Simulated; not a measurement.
Reactions of CH7GaN2 (`[CH3][Ga]([NH2])[NH2]`).

Program: an electronic-structure code. Geometries: PBE0-D4/def2-TZVP. ΔE: electronic, gas phase. CBS: MP2 limit from def2 TZ/QZ plus the TZ coupled-cluster correction, frozen cores. This one scheme is used for every species. def2 core potentials past Kr. For Br, Ga, In, Mg, Sc outer-core shells are correlated without core-valence functions, which leaves a few kJ/mol of doubt a bond. Scalar relativity is left out up to krypton. One conformer a species, not always the lowest.

Question: Order these by ΔE at CCSD(T)/CBS, lowest first. (An estimate is asked.)
A. `[CH3][Ga]([NH2])[NH2]` + `[SH][Mg][Cl]` → `C[S][Mg][Cl]` + `[NH2][GaH][NH2]`
B. `[CH3][Ga]([NH2])[NH2]` + `C[O][Sc]([CH3])[O][SiH3]` → `C[O][Ga]([CH3])[NH2]` + `[CH3][Sc]([NH2])[O][SiH3]`
C. `[CH3][Ga]([NH2])[NH2]` + `O[SiH2][AlH2]` → `[NH2][GaH][NH2]` + `CO[SiH2][AlH2]`
D. `[CH3][Ga]([NH2])[NH2]` + `C[SiH](S)O[SiH3]` → `[NH2][Ga]([NH2])[SH]` + `C[SiH](C)O[SiH3]`
E. `[CH3][Ga]([NH2])[NH2]` + `O[SiH]1CS1` → `[NH2][Ga]([NH2])[OH]` + `C[SiH]1CS1`
F. `[CH3][Ga]([NH2])[NH2]` + `[CH3][In]([Cl])[Br]` → `[CH3][Ga]([NH2])[Cl]` + `[CH3][In]([NH2])[Br]`
G. `[CH3][Ga]([NH2])[NH2]` + dimethylamine → `C[N](C)[Ga]([NH2])[NH2]` + CH₄

Answer: G (-39.3 kJ/mol), D (-25.0 kJ/mol), F (+11.6 kJ/mol), E (+36.4 kJ/mol), B (+60.3 kJ/mol), A (+68.5 kJ/mol), C (+90.2 kJ/mol).

Largest T1 diagnostic: 0.015, for `C[O][Sc]([CH3])[O][SiH3]`.

Wall times of runs on species here: PBE0-D4/def2-TZVP vibrational analysis (19 runs), 1.7 s to 4.1 min each. They ran on 2 to 4 threads of various AMD EPYC, Arm Neoverse and Intel Xeon processors (where recorded), plus one NVIDIA H100 GPU for 4 of the runs. Some shared hosts and GPUs; development build.
